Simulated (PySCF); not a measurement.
NMR data simulated for an unnamed compound:

¹H NMR (400 MHz, computed): δ 6.81 (br s, 1H), 6.60 (m, 1H), 6.41 (s, 1H), 5.91 (br s, 1H), 4.88 (m, 1H), 4.81 (m, 2H), 4.46 (m, 1H), 2.05 (m, 2H).

¹³C{¹H} NMR (computed): δ 158.2 (CH), 149.6 (C), 146.8 (CH), 136.7 (CH2), 125.9 (C), 96.4 (CH2), 12.2 (CH2).

PySCF 2.14.0 with density-fitted response routines calculation with coordinates at the GFN2-xTB level and shielding tensors at PBE0/pcSseg-1 (GIAO); isolated molecule, one computed conformer, non-relativistic, averaged over atoms made equivalent by symmetry, fast rotation or ring inversion.

Chemical shifts δ = σref − σ; TMS for ¹H (σ = 31.72 ppm), ¹³C (σ = 186.93 ppm), all at this level.

Problem. Which of these does the molecule contain: a tert-butyl group, a Si–H bond, a CH3CH2 unit, a non-aromatic C=C double bond, a three-membered ring, a vinyl group CH=CH2?

Solution. 
- A tert-butyl group: no.
- A Si–H bond: yes (δH 4.81 (m)).
- A CH3CH2 unit: no.
- A non-aromatic C=C double bond: yes.
- A three-membered ring: no.
- A vinyl group CH=CH2: yes (δC 96.4, 158.2; δH 4.46 (m), 4.88 (m), 6.60 (m)).

The data belong to SMILES C=CO/C=C1/C[SiH2]C1=C, C$_{7}$H$_{10}$OSi; they needn't prove each group on their own.

Carbon signals by region: 5 in the sp2 and nitrile region (100–160 ppm), 1 at 50–100 ppm, 1 below 50 ppm.

Shifts are as computed. Against solution values, carbons near 30 ppm lie about +3 ppm off and those near 130 ppm about +5 ppm. Of 1309 compounds with measured shifts, 239 miss one by over three times the rms of a fit or turn the order of signals round; such compounds aren't used in these exercises. No couplings were computed; multiplicities are counted from neighbouring protons, with m where these are inequivalent, close in shift, in a saturated or five-membered ring or joined by F or P, and br s for small geminal =CH2 splittings.

Timing: the PBE0/pcSseg-1 NMR shielding run behind this (19 atoms in its input) took 81 s of wall time on one thread of Arm Neoverse N1, with a peak memory of 0.93 GiB. The host was shared with other jobs, which can slow a run.
